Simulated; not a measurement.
Values are calculated unless marked as measured or tabulated.
Question: The copernicium ion Cn21+ is in [Hg] 5f(5/2: 6, 7/2: 4) 6p(1/2: 1, 3/2: 0). Level of theory: Dirac Kohn-Sham, relativistic LDA (MacDonald-Vosko exchange, VWN5 correlation), spin-unpolarised, spherical densities, finite nucleus; Fermi nuclear charge, rms radius of each element as measured or else 0.836 A^(1/3) + 0.57 fm (a radial shooting solver on a logarithmic mesh with Libxc functionals). Sub-shells are occupied by j as written (lower j first in brackets). One electron is removed from 6s1/2, 6p1/2, 5f7/2, 5f5/2 in turn, with full relaxation. Which removal costs least, and what does each cost?

Answer: 6p1/2 514.12 eV; 5f7/2 521.29 eV; 5f5/2 529.21 eV; 6s1/2 558.37 eV. The 6p1/2 electron leaves first.

Run times: 5 timed runs behind this took 0.3 to 0.43 s of wall time each (median 0.42 s), on one thread (processor not recorded).
